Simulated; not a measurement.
Og8+, 110 electrons, occupied as [Rn] 5f14 6d(3/2: 4, 5/2: 5) 7s1 (not the ground configuration). Calculated with a radial shooting solver on a logarithmic mesh with Libxc functionals: Dirac Kohn-Sham, BLYP, spin-unpolarised, spherical densities, finite nucleus; Fermi nuclear charge, rms radius 6.14 fm (estimated from 0.836 A^(1/3) + 0.57 fm).

X-ray form factor f0, the Fourier transform of the density (f0(0) = 110):

sin(theta)/lambda (1/angstrom)  f0 (electrons)
0.05                                   109.277
0.1                                    107.186
0.15                                   103.946
0.2                                     99.864
0.25                                    95.276
0.3                                     90.491
0.4                                     81.228
0.5                                     73.121
0.6                                     66.320
0.8                                     55.710
1                                       47.749
1.25                                    40.370
1.5                                     34.989
2                                       27.212

Timing: the run behind this needed 0.16 s (wall time) on one thread (processor not recorded).
